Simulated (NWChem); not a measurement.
System: CH7AlO2; SMILES of its parts CO.[OH][AlH2]

Here is an NWChem input.

```
start job
memory heap 200 mb stack 900 mb global 1100 mb
geometry units angstroms
  Al    -0.966954    -0.058151    -0.338481
  H     -1.817441    -0.663413     0.806001
  H     -0.964866    -0.802635    -1.715623
  O     -0.758671     1.577720    -0.321355
  H     -0.716400     2.522132    -0.344185
  C      1.881880    -0.689945     0.921708
  O      0.741683    -0.803694     0.088640
  H      1.886838    -1.467120     1.688816
  H      1.819079     0.283912     1.400868
  H      2.799678    -0.745507     0.332001
  H      0.722525    -1.635664    -0.396248
end
basis spherical
  * library 6-31g*
end
dft
  xc hfexch
  iterations 150
end
task dft hessian
driver
  maxiter 150
  inhess 2
end
task dft optimize
```

NWChem printed, in part:

```
             Northwest Computational Chemistry Package (NWChem) 7.3.0
             --------------------------------------------------------

 C1  symmetry detected

                             Geometry "geometry" -> ""
                             -------------------------

 Output coordinates in angstroms (scale by  1.889725989 to convert to a.u.)

  No.       Tag          Charge          X              Y              Z
 ---- ---------------- ---------- -------------- -------------- --------------
    1 Al                  13.0000    -0.58099347    -0.91270391    -0.08260706
    2 H                    1.0000    -1.20505088    -0.90346896    -1.50034341
    3 H                    1.0000    -1.55552816    -0.97274767     1.14109950
    4 O                    8.0000     0.91699957    -1.58689045     0.06312695
    5 H                    1.0000     1.73816753    -2.04851518     0.14563674
    6 C                    6.0000     0.48937744     2.08004053    -0.11230462
    7 O                    8.0000    -0.33338092     0.96508520     0.18254044
    8 H                    1.0000     0.01593917     2.73387335    -0.84772226
    9 H                    1.0000     1.41130766     1.68256279    -0.52942792
   10 H                    1.0000     0.71568252     2.64518069     0.79466685
   11 H                    1.0000    -1.17281663     1.22246465     0.57847096

 Effective nuclear repulsion energy (a.u.)     175.3373651887

                                Z-matrix (autoz)
                                --------

 Units are Angstrom for bonds and degrees for angles

[...]

      ----------------------
      Optimization converged
      ----------------------

  Step       Energy      Delta E   Gmax     Grms     Xrms     Xmax
  ---- ---------------- -------- -------- -------- -------- --------
@   36    -433.60912078 -3.9D-08  0.00021  0.00006  0.00017  0.00054
                                     ok       ok       ok       ok

                                Z-matrix (autoz)
                                --------

 Units are Angstrom for bonds and degrees for angles

      Type          Name      I     J     K     L     M      Value     Gradient
      ----------- --------  ----- ----- ----- ----- ----- ---------- ----------
    1 Stretch                  1     2                       1.59700    0.00003
    2 Stretch                  1     3                       1.59818   -0.00003
    3 Stretch                  1     4                       1.73588   -0.00001
    4 Stretch                  1     7                       1.98742    0.00006
    5 Stretch                  4     5                       0.94428    0.00004
    6 Stretch                  6     7                       1.43326   -0.00001
    7 Stretch                  6     8                       1.08020   -0.00005
    8 Stretch                  6     9                       1.07713   -0.00004
    9 Stretch                  6    10                       1.07799   -0.00011
   10 Stretch                  7    11                       0.95137    0.00004
   11 Bend                     1     7     6               120.28038    0.00007
   12 Bend                     1     7    11               110.75707   -0.00000
   13 Bend                     2     1     3               119.58423   -0.00000
   14 Bend                     2     1     4               116.37015   -0.00005
   15 Bend                     2     1     7               103.22676   -0.00001
   16 Bend                     3     1     4               117.55193    0.00003
   17 Bend                     3     1     7                97.57300    0.00008
   18 Bend                     4     1     7                94.68831   -0.00001
   19 Bend                     5     1     2               105.42104   -0.00010
   20 Bend                     5     1     3               116.45198    0.00001
   21 Bend                     5     1     7               113.85914    0.00005
   22 Bend                     6     7    11               111.31877   -0.00004
   23 Bend                     7     6     8               108.86686    0.00001
   24 Bend                     7     6     9               106.17269   -0.00004
   25 Bend                     7     6    10               109.84814   -0.00004
   26 Bend                     8     6     9               109.97235    0.00003
   27 Bend                     8     6    10               111.61311   -0.00000
   28 Bend                     9     6    10               110.21175    0.00003
   29 Torsion                  1     7     6     8         173.56638    0.00003
   30 Torsion                  1     7     6     9          55.21103    0.00001
   31 Torsion                  1     7     6    10         -63.94112    0.00001
   32 Torsion                  1     2     4     5         130.96996   -0.00006
   33 Torsion                  2     1     7     6         -69.64742    0.00006
   34 Torsion                  2     1     7    11         158.16841    0.00005
   35 Torsion                  1     3     4     5        -105.71058    0.00012
   36 Torsion                  3     1     7     6         167.47355    0.00003
   37 Torsion                  3     1     7    11          35.28938    0.00003
   38 Torsion                  4     1     7     6          48.84743   -0.00000
   39 Torsion                  4     1     7    11         -83.33674   -0.00001
   40 Torsion                  1     7     4     5          45.13895   -0.00021
   41 Torsion                  8     6     7    11         -54.48885    0.00005
   42 Torsion                  9     6     7    11        -172.84420    0.00003
   43 Torsion                 10     6     7    11          68.00365    0.00003

                         Geometry "geometry" -> "geometry"
                         ---------------------------------

 Output coordinates in angstroms (scale by  1.889725989 to convert to a.u.)

  No.       Tag          Charge          X              Y              Z
 ---- ---------------- ---------- -------------- -------------- --------------
    1 Al                  13.0000    -0.56179847    -0.85265384    -0.08872370
    2 H                    1.0000    -0.66213342    -1.04676889    -1.67070115
    3 H                    1.0000    -1.81283194    -1.22624020     0.83298072
    4 O                    8.0000     1.02135592    -1.00159980     0.60748531
    5 H                    1.0000     1.52827303    -1.79468521     0.53185780
    6 C                    6.0000     0.43843512     1.94638743    -0.29267213
    7 O                    8.0000    -0.65224391     1.12017710     0.13398881
    8 H                    1.0000     0.15164335     2.98293991    -0.19196632
    9 H                    1.0000     0.60583569     1.71009516    -1.33014523
   10 H                    1.0000     1.31817495     1.71963157     0.28759578
   11 H                    1.0000    -0.93500648     1.34759782     1.01343629

 Effective nuclear repulsion energy (a.u.)     175.9658140532

                Final and change from initial internal coordinates
                --------------------------------------------------

                                Z-matrix (autoz)
                                --------

 Units are Angstrom for bonds and degrees for angles

[...]
```

Level: Hartree-Fock/6-31G* (spherical d).
